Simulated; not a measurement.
Series TiMe3X: PBE0-D4/def2-TZVP single points on relaxed structures, gas phase. Core potentials for I, no spin–orbit coupling. Binding counts from free atoms in the multiplicity of their measured ground term, without zero-point energy. Names give formal oxidation states. The structures are stationary points that may keep the symmetry of their start. Remarks come from the PBE and PBE0 runs and from stability tests at other levels; not every state was tested. HOMO above LUMO (over both spins in singlets and doublets, within one spin in higher multiplets; at PBE or PBE0), or a gap under 0.15 eV within one spin, warns that the state may not be the lowest or that an electron is smeared out.

```
              species  atoms    state            geometry  HOMO (eV)  LUMO (eV)  gap (eV)  vertical IE (eV)  vertical triplet (eV)  binding per atom (eV)  point group (within 0.1 Å)                                                                                                                                                                      remarks
     TiIMe3 (C3H9ITi)     14  singlet     PBE-D4/def2-SVP      -7.62      -2.16      5.46              9.44                   3.02                   3.68                           –   gap within one spin near zero at PBE or PBE0 (+1 doublet), HOMO above LUMO (+1 doublet), gap within one spin near zero at PBE or PBE0 (triplet), HOMO above LUMO (triplet)
Ti(OPh)Me3 (C9H14OTi)     25  singlet  r2SCAN-D4/def2-SVP      -6.63      -1.52      5.10              8.21                   3.34                   4.52                           –  restricted SCF unstable in HF, gap within one spin near zero at PBE or PBE0 (+1 doublet), gap within one spin near zero at PBE or PBE0 (triplet), HOMO above LUMO (triplet)
```

Problem. Estimate the rows for TiHMe3 (C3H10Ti) (singlet, PBE0-D4/def2-SVP geometry).

Solution. 
```tsv
species	atoms	state	geometry	HOMO (eV)	LUMO (eV)	gap (eV)	vertical IE (eV)	vertical triplet (eV)	binding per atom (eV)	point group (within 0.1 Å)	remarks
TiHMe3 (C3H10Ti)	14	singlet	PBE0-D4/def2-SVP	-7.71	-1.52	6.20	9.52	3.30	3.63	–	gap within one spin near zero at PBE or PBE0 (+1 doublet), gap within one spin near zero at PBE or PBE0 (triplet)
```

The gap (eV) runs from 5.10 (Ti(OPh)Me3) to 6.20 (TiHMe3). The vertical IE (eV) runs from 8.21 (Ti(OPh)Me3) to 9.52 (TiHMe3). The vertical triplet (eV) runs from 3.02 (TiIMe3) to 3.34 (Ti(OPh)Me3).

Wall-clock times, where recorded: PBE-D4/def2-SVP relaxation (14 atoms), 16 s; PBE0-D4/def2-TZVP single point (10 runs, 14 to 25 atoms), 2.9 s to 2.9 min each; PBE0-D4/def2-SVP relaxation (14 atoms), 49 s; r2SCAN-D4/def2-SVP relaxation (25 atoms), 3.1 min. They ran on 4 threads of various Arm Neoverse and Intel Xeon processors. Launch command of the longest: `dft run in.yaml --threads 4 --pin off --events-out ev --progress --plain --max-ram 6963MiB`. This isn't a like-for-like benchmark. The hosts were shared, and the program was a development build.
